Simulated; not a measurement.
Nb2+, configuration [Kr] 4d3. Method: scalar-relativistic Kohn-Sham, PW91, spin-unpolarised, spherical densities, finite nucleus; Fermi nuclear charge, rms radius 4.324 fm; computed with a radial shooting solver on a logarithmic mesh with Libxc functionals.

Unscreened Slater integrals over Kohn-Sham orbitals (cm^-1).

| integral | value |
|---|---|
| F0(4d,4d) | 107510 |
| F2(4d,4d) | 53547 |
| F4(4d,4d) | 34760 |
| F0(4d,4p) | 124590 |
| F2(4d,4p) | 59362 |
| G1(4d,4p) | 72759 |
| G3(4d,4p) | 44134 |
| F0(4d,4s) | 128750 |
| G2(4d,4s) | 50833 |
| F0(4d,3d) | 146780 |
| F2(4d,3d) | 24091 |
| F4(4d,3d) | 10076 |
| G0(4d,3d) | 7664.2 |
| G2(4d,3d) | 8492.3 |
| G4(4d,3d) | 6355.4 |
| F0(4p,4p) | 153200 |
| F2(4p,4p) | 80526 |
| F0(4p,4s) | 161280 |
| G1(4p,4s) | 109100 |
| F0(4p,3d) | 198850 |
| F2(4p,3d) | 45087 |
| G1(4p,3d) | 14469 |
| G3(4p,3d) | 13901 |
| F0(4s,4s) | 170970 |
| F0(4s,3d) | 218020 |
| G2(4s,3d) | 17876 |
| F0(3d,3d) | 462120 |
| F2(3d,3d) | 226870 |
| F4(3d,3d) | 143960 |

Derived for the open shells (J is the average intra-shell exchange parameter used in DFT+U). 4d: Racah B = F2/49 - 5 F4/441 = 698.7 cm^-1, C = 35 F4/441 = 2759 cm^-1, C/B = 3.95, F4/F2 = 0.649, J = (F2 + F4)/14 = 6308 cm^-1.

Run time: the calculation behind this took 0.1 s of wall time on one thread of AMD EPYC 7R43. The host was shared, so the time is rough.
